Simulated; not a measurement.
Neutral berkelium, configuration [Rn] 5f9 7s2.

All-electron calculation, scalar-relativistic Kohn-Sham, PBE, spin-polarised, spherical densities, finite nucleus; open shells are filled with parallel spins first (spin-orbit coupling, left out, can overturn this in heavy ions); Fermi nuclear charge, rms radius 5.82 fm (estimated from 0.836 A^(1/3) + 0.57 fm); hard spherical wall at 3.5 bohr. Program: a radial shooting solver on a logarithmic mesh with Libxc functionals.

Energy parts (eV):
part                       energy
total                  -872028.88
kinetic                1048969.62
electron-nucleus      -2230388.95
Hartree                 323560.61
exchange-correlation    -14170.17

Orbitals (lengths in bohr, moments of r in powers of bohr; r(max) is where P^2 peaks):
| orbital | occ. | eigenvalue (eV) | r(max) |
|---|---|---|---|
| 1s up | 1 | -132043.6 | 0.007361 |
| 1s down | 1 | -132043.6 | 0.007361 |
| 2s up | 1 | -25192.65 | 0.04444 |
| 2s down | 1 | -25192.63 | 0.04444 |
| 2p up | 3 | -20526.24 | 0.03857 |
| 2p down | 3 | -20526.22 | 0.03857 |
| 3s up | 1 | -6457.499 | 0.1262 |
| 3s down | 1 | -6456.919 | 0.1262 |
| 3p up | 3 | -5177.764 | 0.1303 |
| 3p down | 3 | -5177.150 | 0.1303 |
| 3d up | 5 | -4154.006 | 0.1068 |
| 3d down | 5 | -4153.525 | 0.1068 |
| 4s up | 1 | -1684.483 | 0.2803 |
| 4s down | 1 | -1684.115 | 0.2803 |
| 4p up | 3 | -1267.181 | 0.3021 |
| 4p down | 3 | -1266.879 | 0.3021 |
| 4d up | 5 | -877.6318 | 0.3047 |
| 4d down | 5 | -877.2943 | 0.3047 |
| 4f up | 7 | -476.3070 | 0.2619 |
| 4f down | 7 | -475.7577 | 0.2620 |
| 5s up | 1 | -371.8239 | 0.5747 |
| 5s down | 1 | -370.0277 | 0.5741 |
| 5p up | 3 | -239.8687 | 0.6414 |
| 5p down | 3 | -237.5339 | 0.6404 |
| 5d up | 5 | -109.3109 | 0.7187 |
| 5d down | 5 | -106.5192 | 0.7170 |
| 5f up | 7 | 7.6777 | 0.9038 |
| 5f down | 2 | 10.3997 | 0.9031 |
| 6s up | 1 | -43.5905 | 1.217 |
| 6s down | 1 | -40.9866 | 1.221 |
| 6p up | 3 | -13.4095 | 1.482 |
| 6p down | 3 | -11.5130 | 1.496 |
| 6d up | 0 | 14.6466 | 1.999 |
| 6d down | 0 | 15.7877 | 2.027 |
| 6f up | 0 | 44.7373 | 2.482 |
| 6f down | 0 | 45.7326 | 2.494 |
| 7s up | 1 | 20.4039 | 2.440 |
| 7s down | 1 | 21.3664 | 2.450 |
| 7p up | 0 | 38.4405 | 2.616 |
| 7p down | 0 | 39.5653 | 2.624 |

The highest occupied level is 7s down at 21.366 eV. The configuration is held as typed, so some empty levels lie below it. The spin density at the nucleus is -21.57 e/bohr^3 (1s 0.04, 2s -2.36, 3s -17.91, 4s 17.14, 5s -65.19, 6s 54.05, 7s -7.34). Spin moment in Bohr magnetons: 5. The pressure on the wall is 493 GPa. The electron density at the nucleus is 1.055e+07 e/bohr^3 (large components only).

The run behind this took 0.34 s of wall time on one thread (processor not recorded).
